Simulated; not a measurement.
The numbers below are computed, except where a source is named.
Coulomb parameter of the 5f shell of the protactinium ion Pa2+ in the model configuration [Rn] 5f1 6d1 7p1, as a second difference U = [E(n + 0.5) + E(n - 0.5) - 2 E(n)] / (0.5)^2 with all orbitals relaxed. "Bare": the charge of the atom changes with n. "Screened": the 7p shell takes up the change at fixed total charge, which measures U(5f,5f) + U(7p,7p) - 2 U(5f,7p). Level of theory: Dirac Kohn-Sham, PBEsol, spin-unpolarised, spherical densities, point nucleus; open shells are shared between the two j in proportion to 2j + 1 (a radial shooting solver on a logarithmic mesh with Libxc functionals).

case                  configuration  E - E(n) (eV)
start              [Rn] 5f1 6d1 7p1          0.000
bare +0.5        [Rn] 5f1.5 6d1 7p1         -8.906
bare -0.5        [Rn] 5f0.5 6d1 7p1         12.011
screened +0.5  [Rn] 5f1.5 6d1 7p0.5         -3.983
screened -0.5  [Rn] 5f0.5 6d1 7p1.5          5.095

U(bare) = 12.420 eV, U(screened by 7p) = 4.448 eV.

Cost: 5 timed runs behind this needed 0.26 to 0.28 s of wall time each (median 0.27 s), on one thread (processor not recorded).
